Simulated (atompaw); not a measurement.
u(r) = r·R(r): atom against pseudo-atom (Po)

Columns: radius, all-electron u(r) and pseudo u(r) of the 6p shell (level -13.02 eV) of polonium in the configuration [Xe] 4f14 5d10 6s2 6p3; PBEsol, scalar-relativistic, PAW (atompaw) scheme, atompaw 4.2.0.5.

```tsv
r (bohr)	all-electron	pseudo
0.102	-0.1288	0.0053
0.204	0.0381	0.0211
0.306	0.2169	0.0468
0.408	0.0964	0.0816
0.510	-0.1183	0.1241
0.612	-0.2774	0.1731
0.713	-0.3381	0.2263
0.815	-0.3126	0.2832
0.917	-0.2271	0.3413
1.019	-0.1086	0.3992
1.121	0.0223	0.4551
1.223	0.1518	0.5077
1.325	0.2715	0.5557
1.427	0.3771	0.5983
1.529	0.4668	0.6348
1.631	0.5403	0.6648
1.733	0.5985	0.6883
1.835	0.6426	0.7052
1.937	0.6742	0.7161
2.038	0.6946	0.7212
2.140	0.7058	0.7213
2.242	0.7088	0.7169
2.344	0.7050	0.7085
2.446	0.6956	0.6966
2.548	0.6815	0.6817
2.650	0.6637	0.6637
```

Question: How many radial nodes do the two functions have?

Answer: The all-electron 6p function has n − l − 1 = 4 (the table is too coarse to show those close to the nucleus); the pseudo-wave has 0, since the states of the same l below it are removed with the core.

Question: Is the pseudo-wave norm-conserving?

Answer: No, it belongs to a PAW set: the norm inside the radius is not constrained, and the difference is carried by the augmentation charge.

Run time: the atompaw run behind this took 7.8 s of wall time on one thread (processor not recorded).
